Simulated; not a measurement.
`C/C=C(\F)[SiH3]` + `CBBO` → `CBBOC` + `C=C(F)[SiH3]`  (substitution at a C–C bond)

Isolated molecules relaxed with PBE0-D4/def2-TZVP; ΔE leaves out vibrations. CCSD(T)/CBS is the MP2 limit (def2-TZVPP, def2-QZVPP) plus CCSD(T) − MP2 in def2-TZVPP, frozen cores. Functionals use def2-TZVPP. One conformer a species, not always the lowest.

```
         level  ΔE (kJ/mol)
       BLYP-D4         54.1
       PBE0-D4         63.4
       ωB97X-V         58.2
      PBE-QIDH         65.5
          BLYP         54.4
         BHLYP         57.7
 HF/def2-TZVPP         53.7
MP2/def2-QZVPP         67.0
```

(1) What does CCSD(T)/CBS give? (An estimate is asked.)

Largest T1 diagnostic among the species: 0.013.

Answers

(1) The program gave: +61.8 kJ/mol. The listed levels differ from it by -7.7, 1.6, -3.6, 3.7, -7.4, -4.1, -8.1, 5.2 kJ/mol.

In def2-TZVPP, CCSD(T) changes the Hartree–Fock value by +6.2 kJ/mol (the triples alone add +0.2 kJ/mol) and MP2 changes it by +12.4 kJ/mol. From BLYP to BHLYP (50 % exact exchange), in def2-TZVPP and without D4, ΔE moves by +3.3 kJ/mol.

CCSD(T)/CBS has its own doubt, a few kJ/mol and more with outer-core shells, so smaller differences from it don't rank the levels.

Wall times of runs on species here (9 to 13 atoms): BLYP-D4/def2-TZVPP single point (4 runs), 1.8 to 2.2 s each; CCSD(T)/def2-TZVPP single point (4 runs), 56 s to 3.5 min each. They ran on 2 to 4 threads of Arm Neoverse V1 or Arm Neoverse V2 (where recorded). Some hosts were shared, so the times are rough. The program was a development build.
